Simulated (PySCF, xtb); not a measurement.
Ga(H)2(F)(AsH3) (AsFGaH5), SMILES [AsH3].[F][GaH2] (of its parts, which are bonded in the computed structure), neutral, multiplicity 1.

xtb with GFN2-xTB at its own geometry gives an orbital gap of 5.41 eV and a dipole moment of 3.77 D.

Coordinates come from a B3LYP-D3(BJ)/def2-SVP optimisation. The structure was generated by enumeration; whether it is a known compound was not checked.

What does PySCF with HF/def2-TZVPD give? (The exact figures need the calculation; the answer reports its results.)

gap 12.95 eV (levels -11.36 and 1.58 eV), dipole 3.95 D.
